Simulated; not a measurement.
Compare A (`CS[SiH](O)S`) with its isomer B (`SCO[SiH2]S`).

Isolated molecules relaxed with PBE0-D4/def2-TZVP; ΔE leaves out vibrations. CCSD(T)/CBS adds triple-zeta CCSD(T) − MP2 to the extrapolated MP2 energy (def2 sets, frozen cores). Functionals use def2-TZVPP. B3LYP here is the variant with VWN-RPA as its local correlation; programs differ in this. One conformer a species, not always the lowest.

Question: Which isomer does CCSD(T)/CBS put lower? Give the gap. (Best estimate.)

Answer: The calculation gave: A, by 36.1 kcal/mol.

Question: Give E(B) − E(A) in kcal/mol with CCSD(T)/def2-TZVPP, PBE0-D4, B3LYP-D4, MP2/def2-TZVPP, CCSD/def2-TZVPP, B3LYP, ωB97M-V. (An estimate is asked.)

Answer: the program gave: CCSD(T)/def2-TZVPP 34.6, PBE0-D4 36.0, B3LYP-D4 33.9, MP2/def2-TZVPP 37.1, CCSD/def2-TZVPP 34.4, B3LYP 33.9, ωB97M-V 35.2. None reverses the order clearly.

Largest T1 diagnostic: 0.012.

In def2-TZVPP, CCSD(T) changes the Hartree–Fock value by +1.1 kcal/mol (the triples alone add +0.2 kcal/mol) and MP2 changes it by +3.6 kcal/mol. From PBE to PBE0 (25 % exact exchange), in def2-TZVPP and without D4, E(B) − E(A) moves by +0.9 kcal/mol.

Wall times of runs on species here (11 atoms): PBE0-D4/def2-TZVPP single point (2 runs), 4.1 to 4.8 s each; CCSD(T)/def2-TZVPP single point (2 runs), 3.3 to 4.2 min each. They ran on 4 threads of Arm Neoverse V1. The hosts were shared with other jobs. The program was a development build.
